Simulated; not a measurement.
Species: Sg3+. Configuration: [Rn] 5f14 6d2 7s1 (not the ground configuration).

All-electron calculation, non-relativistic Kohn-Sham, r2SCAN, spin-polarised, spherical densities, point nucleus; open shells are filled with parallel spins first (spin-orbit coupling, left out, can overturn this in heavy ions); meta-GGA in the generalised Kohn-Sham scheme; relativity is left out, which matters for an element this heavy. Program: a radial shooting solver on a logarithmic mesh with Libxc functionals.

Energy parts (eV):
part                       energy
total                  -977662.03
kinetic                 977494.30
electron-nucleus      -2316210.84
Hartree                 376003.79
exchange-correlation    -14949.28

Orbitals (lengths in bohr, moments of r in powers of bohr; <r^-3> diverges for s and p1/2):
| orbital | occ. | eigenvalue (eV) | <r^-3> |
|---|---|---|---|
| 1s up | 1 | -134961.8 | - |
| 1s down | 1 | -134961.8 | - |
| 2s up | 1 | -24152.33 | - |
| 2s down | 1 | -24152.21 | - |
| 2p up | 3 | -23471.73 | 43780 |
| 2p down | 3 | -23471.64 | 43780 |
| 3s up | 1 | -6412.177 | - |
| 3s down | 1 | -6412.158 | - |
| 3p up | 3 | -6069.422 | 10230 |
| 3p down | 3 | -6069.402 | 10230 |
| 3d up | 5 | -5429.462 | 1887 |
| 3d down | 5 | -5429.403 | 1887 |
| 4s up | 1 | -1772.046 | - |
| 4s down | 1 | -1772.009 | - |
| 4p up | 3 | -1605.189 | 2841 |
| 4p down | 3 | -1605.140 | 2841 |
| 4d up | 5 | -1292.493 | 490.2 |
| 4d down | 5 | -1292.418 | 490.2 |
| 4f up | 7 | -854.5485 | 135.8 |
| 4f down | 7 | -854.4740 | 135.8 |
| 5s up | 1 | -431.4194 | - |
| 5s down | 1 | -431.2674 | - |
| 5p up | 3 | -360.4501 | 750.4 |
| 5p down | 3 | -360.3046 | 749.9 |
| 5d up | 5 | -232.8695 | 113.7 |
| 5d down | 5 | -232.7151 | 113.6 |
| 5f up | 7 | -75.4775 | 21.39 |
| 5f down | 7 | -75.1430 | 21.51 |
| 6s up | 1 | -87.9217 | - |
| 6s down | 1 | -86.6309 | - |
| 6p up | 3 | -66.5168 | 124.7 |
| 6p down | 3 | -64.9122 | 128.4 |
| 6d up | 2 | -34.1034 | 11.99 |
| 6d down | 0 | -31.4827 | 12.98 |
| 6f up | 0 | -10.4913 | 0.6834 |
| 7s up | 1 | -26.0852 | - |
| 7p up | 0 | -20.4395 | 23.27 |

The highest occupied level is 7s up at -26.085 eV. The configuration is held as typed, so some empty levels lie below it. Summed over all electrons, <r^2> = 58.43 bohr^2, which gives a Langevin (diamagnetic) susceptibility term of -46.3 x 10^-6 cm^3/mol.

Cost: the calculation behind this took 0.44 s of wall time on one thread (processor not recorded).
